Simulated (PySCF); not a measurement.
Species: C7H8.
Cartesian coordinates in Å at the GFN2-xTB level; atoms count from 1:
```
atom  x, y, z in Å
C1     1.451   -0.091    0.143
C2     0.444   -1.104   -0.333
C3    -0.873   -0.920    0.373
C4    -0.702   -0.429   -1.037
C5    -0.662    1.017   -0.529
C6     0.503    1.046    0.424
C7    -0.833    0.526    0.882
H8     2.181    0.160   -0.628
H9     1.977   -0.421    1.041
H10    0.759   -2.090   -0.639
H11   -1.482   -1.712    0.769
H12   -1.152   -0.763   -1.955
H13   -1.079    1.874   -1.027
H14    0.872    1.989    0.797
H15   -1.409    0.925    1.697
```

Computed, not measured: PySCF 2.14.0, density-fitted response routines, TDDFT wB97X-D/def2-SVPD, vertical, gas phase, core orbitals frozen in the response.

Each state is given a Gaussian of 0.5 eV full width at half maximum, with ε(max) = 2.175×10⁸ f / Δν̃ (Δν̃ the width in cm⁻¹). The width is an assumption, not a result. The curve ends short of the highest state used, and states not computed would add to its high-energy end.

λ (nm), ε (L mol⁻¹ cm⁻¹) and a bar:
```
    163.4        176 ##############################
    164.8        131 ######################
    166.3         90 ###############
    167.7         60 ##########
    169.2         36 ######
    170.6         21 ####
    172.1         12 ##
    173.5          7 #
    174.9          6 #
    176.4          5 #
    177.8          6 #
    179.3          7 #
    180.7          8 #
    182.2          8 #
    183.6          8 #
    185.1          7 #
    186.5          6 #
    188.0          5 #
    189.4          4 #
    190.8          3 #
    192.3          2 
    193.7          2 
    195.2          1 
    196.6          1 
    198.1          0 
    199.5          0 
    201.0          0 
    202.4          0 
    203.8          0 
    205.3          0
```

Task: Where are the band maxima, and which computed states make them?

Result: 183 nm (6.79 eV), ε about 8.1, made up of S1 (100%) (ε in L mol⁻¹ cm⁻¹; maxima over ε = 5, shares over 10%). At its high-energy end, 7.59 eV, the curve is still rising (ε about 180, from S4 and S7). The states used: S1 6.79 eV (f 0.0001); S2 7.00 eV (f 0.0000); S3 7.53 eV (f 0.0000); S4 7.71 eV (f 0.0032); S5 7.98 eV (f 0.0000); S6 8.11 eV (f 0.0000); S7 8.16 eV (f 0.018); S8 8.19 eV (f 0.0028).

Task: On this curve, what absorbance would a 10⁻⁵ mol/L sample give at 193 nm over a 1 cm path?

Result: 193 nm is 6.424 eV, where ε is about 1.8 L mol⁻¹ cm⁻¹, so A = ε c l ≈ 1.8e-05 (Beer–Lambert, with the gas-phase spectrum and the assumed width).

Task: What would ε be at 6.79 eV, the highest of these maxima, with half the width (0.25 eV)?

Result: About 16.2 L mol⁻¹ cm⁻¹ against 8.11, a factor of about 2.00; a lone state at its own centre would give exactly 2.

Task: Coming from long wavelengths, where does ε first pass 100 L mol⁻¹ cm⁻¹?

Result: At about 166 nm (7.47 eV), 0.68 eV above S1.

Timing: the TDDFT wB97X-D/def2-SVPD run behind this (15 atoms in its input) took 41 s of wall time on one thread (processor not recorded).
